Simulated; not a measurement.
Reactions of CH8NPSi, SMILES `NC[SiH2]P`.

Calculated with an electronic-structure code (gas phase, PBE0-D4/def2-TZVP geometries, no zero-point term in ΔE). CCSD(T)/CBS is the MP2 limit (def2-TZVPP, def2-QZVPP) plus CCSD(T) − MP2 in def2-TZVPP, frozen cores. This one scheme is used for every species. DFT in def2-TZVPP. B3LYP here is the variant with VWN-RPA as its local correlation; programs differ in this. Elements past krypton have def2 core potentials. For Ga, Te outer-core shells are correlated without core-valence functions, which leaves a few kJ/mol of doubt a bond. Scalar relativity is left out up to krypton. One conformer a species, not always the lowest.

| reaction | CCSD(T)/CBS(def2) (kJ/mol) |
| --- | --- |
| `NC[SiH2]P` + `[GaH3]` → `P[SiH2][GaH2]` + CH₃NH₂ | ? |
| `NC[SiH2]P` + `[NH2][AlH2]` → `NC[SiH2][NH][AlH2]` + PH₃ | -35 |
| `NC[SiH2]P` + `N[SiH3]` → `[SiH3]NP` + `NC[SiH3]` | 39 |
| `NC[SiH2]P` + `[SiH3]S` → `NC[SiH2]S[SiH3]` + PH₃ | ? |
| `NC[SiH2]P` + `ClB[TeH]` → `P[SiH2]Cl` + `NCB[TeH]` | -23 |
| `NC[SiH2]P` + `O[SiH](F)[SiH3]` → `NC[SiH2]O` + `F[SiH]([SiH3])P` | 10 |
| `NC[SiH2]P` + `CC[NH][AlH2]` → `[AlH2][SiH2]P` + `CCNCN` | ? |
| `NC[SiH2]P` + H₂O → `NC[SiH2]O` + PH₃ | -72 |
| `NC[SiH2]P` + `C#C[SiH2]N` → `N[SiH2]P` + `C#C[SiH2]CN` | 5 |
| `NC[SiH2]P` + `C#CC` → `C#C[SiH2]P` + `CCN` | -35 |

Q: Fill in the missing values. (An estimate is asked.)

A: Computed: `NC[SiH2]P` + `[GaH3]` → `P[SiH2][GaH2]` + CH₃NH₂: -34.8 kJ/mol; `NC[SiH2]P` + `[SiH3]S` → `NC[SiH2]S[SiH3]` + PH₃: -47.8 kJ/mol; `NC[SiH2]P` + `CC[NH][AlH2]` → `[AlH2][SiH2]P` + `CCNCN`: +130.9 kJ/mol.

Largest T1 diagnostic: 0.014, for `P[SiH2][GaH2]`.

Wall-clock times of runs on species here (3 to 15 atoms): PBE0-D4/def2-TZVPP single point (28 runs), 0.2 to 4.6 s each on 2 to 4 threads, plus one NVIDIA H100 GPU for one of the runs; PBE0-D4/def2-TZVP vibrational analysis (22 runs), 0.8 s to 5 min each on 2 to 4 threads. They ran on various AMD EPYC, Arm Neoverse and Intel Xeon processors (where recorded). Some hosts and some GPUs were shared, and the program was a development build.
